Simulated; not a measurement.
Reactions of CH7FSiSn, SMILES `FC[SiH2][SnH3]`.

Computed with an electronic-structure code on PBE0-D4/def2-TZVP structures; ΔE is electronic, products minus reactants. CCSD(T)/CBS adds triple-zeta CCSD(T) − MP2 to the extrapolated MP2 energy (def2 sets, frozen cores). This one scheme is used for every species. Functionals use def2-TZVPP. B3LYP here is the variant with VWN-RPA as its local correlation; programs differ in this. def2 core potentials past Kr. For Sn outer-core shells are correlated without core-valence functions, which leaves a few kJ/mol of doubt a bond. One conformer a species, not always the lowest.

```tsv
reaction	MP2/CBS(def2) (eV)	B3LYP-D4 (eV)	PBE-D4 (eV)
`FC[SiH2][SnH3]` + CH₃OH → `CO[SiH2]CF` + `[SnH4]`	-0.65	-0.71	-0.51
`FC[SiH2][SnH3]` → `[CH]F` + `[SiH3][SnH3]`	4.20	3.91	4.08
`FC[SiH2][SnH3]` + `[SiH3]S` → `[SiH3][S][SnH3]` + `FC[SiH3]`	-0.50	-0.40	-0.32
`FC[SiH2][SnH3]` + HCl → `Cl[SiH2][SnH3]` + `CF`	-1.21	-1.14	-1.08
`FC[SiH2][SnH3]` + HCl → `ClC[SiH2][SnH3]` + H–F	-0.60	-0.33	-0.37
`FC[SiH2][SnH3]` → `F[CH2][SnH3]` + `[SiH2]`	3.09	2.86	3.01
`FC[SiH2][SnH3]` + NH₃ → `N[SiH2]CF` + `[SnH4]`	-0.17	-0.21	-0.07
`FC[SiH2][SnH3]` → `C[SiH2][SnH2][F]`	-1.94	-1.74	-1.71
`FC[SiH2][SnH3]` + NH₃ → `N[SiH2][SnH3]` + `CF`	-0.64	-0.60	-0.50
`FC[SiH2][SnH3]` → `F[CH]([SiH3])[SnH3]`	0.54	0.58	0.62
```

(1) Give the CCSD(T)/CBS values in the same order. (Estimate.)

Largest T1 diagnostic: 0.018, for `[CH]F`.

Results:

(1) Computed: -0.64, 3.90, -0.43, -1.15, -0.48, 2.90, -0.16, -1.82, -0.60, 0.55 eV.

Wall times of runs on species here (2 to 12 atoms): PBE-D4/def2-TZVPP single point (21 runs), 0.2 to 4 s each; B3LYP-D4/def2-TZVPP single point (21 runs), 0.25 to 7.5 s each; PBE0-D4/def2-TZVP relaxation (21 runs), 0.65 to 74 s each; CCSD(T)/def2-TZVPP single point (21 runs), 0.25 s to 3.2 min each. They ran on 2 to 4 threads of various AMD EPYC, Arm Neoverse and Intel Xeon processors (where recorded). Some hosts were shared, so the times are rough. The program was a development build.
